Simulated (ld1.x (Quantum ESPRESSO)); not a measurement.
**Pseudopotential generation for Re (Z = 75): PAW, LDA (PZ), scalar-relativistic.**

```json
{
 "Element": "rhenium",
 "Generator": "ld1.x (Quantum ESPRESSO) 7.5",
 "Type": "PAW",
 "Functional": "LDA (PZ)",
 "Relativity": "scalar-relativistic",
 "Frozen core": "[Kr] 4d10 4f14",
 "Valence charge": "15",
 "Reference configuration": "5s2 5p6 5d5 6s1.5 6p0 (charge +0.5)",
 "Partial waves": "5s (bound): rcut 1.35, rcutus 1.50 bohr; 6s (bound): rcut 1.35, rcutus 1.50 bohr; 5p (bound): rcut 1.95, rcutus 2.20 bohr; 6p (bound, empty): rcut 1.95, rcutus 2.20 bohr; 5d (bound): rcut 1.25, rcutus 1.65 bohr; 5d channel at 0.5 Ry: rcut 1.25, rcutus 1.65 bohr",
 "Local potential": "all-electron potential smoothed inside 2.05 bohr (lloc = -1)",
 "Core correction": "Bessel-smoothed model core inside 0.80 bohr",
 "Augmentation charge": "BESSEL, radius 1.20 bohr"
}
```

All-electron outer shells of the reference configuration (LDA (PZ), scalar-relativistic, ld1.x):

```csv
shell,level (eV),outermost node (bohr),outermost maximum (bohr)
5s,-89.28,0.52,0.93
5p,-50.99,0.56,1.06
4f,-46.37,–,0.41
6s,-9.49,1.24,2.51
5d,-9.26,0.62,1.43
6p,-4.18,1.48,3.39
```

Problem. Is the overlap operator S = 1 + Σ q|β⟩⟨β| positive definite (Bessel basis up to 400 Ry)?

Solution. No: its lowest eigenvalue is -0.994, in the p channel, so the generalised eigenproblem breaks down once the basis is large enough.

Its largest configuration-test error is -63 meV (5s2 5p6 5d3 6s0 6p0). Test run stopped at test 5 of 9 (negative rho).

The ghost test of this file was not conclusive. Its overlap operator is not positive definite in a basis up to 400 Ry (lowest eigenvalue s -0.17, p -0.99), so the file is unfit for use: the generalised eigenproblem breaks down once the basis is large enough, and its test numbers describe a broken file.

The calculation behind this took 1.6 s (wall time) on one thread (processor not recorded).
